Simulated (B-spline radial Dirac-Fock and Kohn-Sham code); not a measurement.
# X-ray lines that fill the K vacancy in Cf³⁺

System: californium as Cf³⁺ in the configuration [Rn] 5f9.

The run's input, task.json:

```json
{"items": [{
  "Z": 98,
  "q": 3,
  "cfg": [[1, 0, 2], [2, 0, 2], [2, 1, 6], [3, 0, 2], [3, 1, 6], [3, 2, 10], [4, 0, 2], [4, 1, 6], [4, 2, 10], [4, 3, 14], [5, 0, 2], [5, 1, 6], [5, 2, 10], [5, 3, 9], [6, 0, 2], [6, 1, 6]],
  "A": 251,
  "rrms": 5.8435,
  "do": ["binding", "quiet", "decay"],
  "holes": ["K", "L1", "L2", "L3", "M1", "M2", "M3", "M4", "M5", "N1", "N2", "N3", "N4", "N5", "N6", "N7"]
}]}
```

Launch: `python xray_run.py task.json out`

Calculated with a radial B-spline solver, using a relativistic independent-particle model: LDA orbitals of the hole state, radiative multipoles to third order, Auger rates from the Coulomb interaction with a continuum orbital, Dirac-Fock energies.

```csv
line,multipole,energy (eV),rate (s⁻¹),share (%)
K-L1,M1,108915.5,3.31e+14,0.186
Kα2 (K-L2),E1,109827.3,5.38e+16,30.3
Kα1 (K-L3),E1,115029.4,8.35e+16,47.0
K-M1,M1,128166.3,1.07e+14,0.0602
Kβ3 (K-M2),E1,128580.4,9.61e+15,5.41
Kβ1 (K-M3),E1,129808.7,1.92e+16,10.8
Kβ5'' (K-M4),E2,130448.7,3.91e+14,0.220
Kβ5' (K-M5),E2,130685.5,4.29e+14,0.241
K-N1,M1,133113.9,3.20e+13,0.0180
Kβ2'' (K-N2),E1,133304.8,2.45e+15,1.38
Kβ2' (K-N3),E1,133638.0,5.14e+15,2.89
K-N4,E2,133938.8,1.20e+14,0.0678
K-N5,E2,133998.6,1.33e+14,0.0748
K-O2,E1,134592.7,6.28e+14,0.354
K-O3,E1,134676.0,1.31e+15,0.740
K-O4,E2,134794.6,2.75e+13,0.0155
K-O5,E2,134807.1,3.00e+13,0.0169
K-P2,E1,134904.0,1.14e+14,0.0641
K-P3,E1,134918.6,2.19e+14,0.123
```

The listed lines hold 100.0 % of the radiative rate. The radiative width is 117 eV in the length form and 120 eV in the velocity form; the two differ because the transition energies are not eigenvalue differences of the potential that gave the orbitals. Kα2/Kα1 is 0.644 and Kβ/Kα is 0.291.
